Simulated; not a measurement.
Frontier orbitals of C₆H₁₀Cl₂Ge (`C=C[CH2][Ge]([Cl])([Cl])[CH2]C=C`).

```xyz
19

C     2.038   -1.108   -2.175
C     1.114   -0.266   -1.730
C     1.338    0.773   -0.690
Ge    0.761    0.123    1.063
Cl    2.228   -1.296    1.763
Cl    0.784    1.781    2.443
C    -1.003   -0.719    1.159
C    -2.018    0.120    0.467
C    -2.830    0.981    1.067
H     1.803   -1.859   -2.919
H     3.060   -1.076   -1.809
H     0.102   -0.343   -2.123
H     0.770    1.686   -0.884
H     2.392    1.034   -0.586
H    -0.901   -1.707    0.705
H    -1.224   -0.844    2.221
H    -2.062    0.025   -0.616
H    -3.533    1.580    0.500
H    -2.820    1.116    2.144
```

The species carries charge 0 and has multiplicity 1. Correlated methods include outer-core shells of Ge, which these sets cover unevenly. Scalar relativity is left out up to krypton. Geometry: relaxed with PBE0-D4/def2-TZVP. It is one conformer, not always the lowest. Basis def2-TZVPP.

```json
{"functional": "HSE06 (plane-wave form)", "HOMO (eV)": "-6.88", "LUMO (eV)": "-1.19"}
```

Task: Give HOMO and LUMO (eV) with LDA (SPW92), PBE, revPBE, BLYP, r2SCAN, B97M-V, PBE0, B3LYP, r2SCANh, r2SCAN0, BHLYP, CAM-B3LYP, LC-ωPBE, ωB97X-V, ωB97M-V, HF. (Estimate.)

Result: The calculation gave: 
```csv
functional,HOMO,LUMO
LDA (SPW92),-6.39,-2.07
PBE,-6.20,-1.79
revPBE,-6.13,-1.68
BLYP,-6.04,-1.67
r2SCAN,-6.40,-1.57
B97M-V,-6.42,-1.48
PBE0,-7.27,-0.82
B3LYP,-7.06,-1.07
r2SCANh,-6.80,-1.22
r2SCAN0,-7.41,-0.70
BHLYP,-8.21,0.26
CAM-B3LYP,-8.55,0.26
LC-ωPBE,-9.89,1.43
ωB97X-V,-9.52,1.35
ωB97M-V,-9.41,1.20
HF,-9.60,3.03
```

B3LYP here is the variant with VWN-RPA as its local correlation; programs differ in this. LC-ωPBE has ω = 0.4 bohr⁻¹. Positive LUMOs are unbound and depend on the basis.

Wall times of runs on this molecule (19 atoms): PBE0-D4/def2-TZVPP single point, 2.7 s; LC-wPBE/def2-TZVPP single point, 3.9 s; B97M-V/def2-TZVPP single point, 4.1 s; wB97X-V/def2-TZVPP single point, 4.7 s; wB97M-V/def2-TZVPP single point, 9.5 s; PBE0-D4/def2-TZVP relaxation, 30 s. They ran on one NVIDIA H100 GPU, with 4 threads of AMD EPYC 7R13. The hosts and some GPUs were shared, and the program was a development build.
